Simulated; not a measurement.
`FC[SiH2][ZnH]` + `C[SiH2]N` → `C[SiH2][NH][ZnH]` + `FC[SiH3]` at 400 K and 1 bar (cleavage of the Zn–Si bond).

Calculated with an electronic-structure code (gas phase, PBE0-D4/def2-TZVP geometries, no zero-point term in ΔE). CCSD(T)/CBS is the MP2 limit (def2-TZVPP, def2-QZVPP) plus CCSD(T) − MP2 in def2-TZVPP, frozen cores. Scalar relativity is left out up to krypton. Each species was taken in one conformer, which may not be the lowest.

```tsv
species	CCSD(T)/CBS energy (Eh)	H − E (kJ/mol)	S (J/(mol·K))
`FC[SiH2][ZnH]`	-2208.27836	170.1	381.0
`C[SiH2]N`	-386.08232	236.0	334.0
`C[SiH2][NH][ZnH]`	-2164.46335	233.3	393.7
`FC[SiH3]`	-429.90570	165.5	311.5
```

H − E and S are ideal-gas, rigid-rotor, harmonic terms from PBE0-D4/def2-TZVP, for one conformer and one mirror image of each species. 1 Eh = 2625.50 kJ/mol, R = 8.31446 J/(mol·K).

By hand: ΔE, ΔH, ΔS and ΔG.

ΔE = (-2164.46335) + (-429.90570) − (-2208.27836) − (-386.08232) = -0.00837 Eh = -22.0 kJ/mol. Δ(H − E) = 233.3 + 165.5 − 170.1 − 236.0 = -7.3, so ΔH = -29.3 kJ/mol. ΔS = 393.7 + 311.5 − 381.0 − 334.0 = -9.8 J/(mol·K). ΔG = -29.3 − 400 × (-9.8)/1000 = -25.4 kJ/mol.

By hand: the equilibrium constant, and the temperature at which ΔG would vanish if ΔH and ΔS stayed fixed.

log₁₀ K = −ΔG/(RT ln 10) = 3.3. ΔG = 0 at ΔH/ΔS = 2990 K, far beyond where these terms or the molecules hold.

The number of gas molecules stays the same, so ΔS is small and ΔH decides. A doubt of 5 kJ/mol in ΔE shifts log₁₀ K by 0.7 here. Other conformers and mirror images would add mixing entropy, several J/(mol·K) or more a flexible species. Modes under 60 cm⁻¹, often nearly free rotors, make the harmonic entropy too high. These are equilibria of isolated gas molecules and say nothing of rates. Largest T1 diagnostic: 0.014 (customary marks: 0.02 for closed shells, 0.045 for open ones).

Wall-clock times of runs on species here (8 to 11 atoms): PBE0-D4/def2-TZVPP single point (4 runs), 1.7 to 2.9 s each on 2 to 4 threads; MP2/def2-QZVPP single point (2 runs), 10 to 18 s each on 2 threads; PBE0-D4/def2-TZVP relaxation (4 runs), 13 to 52 s each on 2 to 4 threads; CCSD(T)/def2-TZVPP single point (2 runs), 23 to 50 s each on 2 threads; PBE0-D4/def2-TZVP vibrational analysis (4 runs), 55 s to 2.6 min each on 2 to 4 threads. They ran on Arm Neoverse V2 or Intel Xeon Platinum 8488C (where recorded). Some hosts were shared, so the times are rough. The program was a development build.
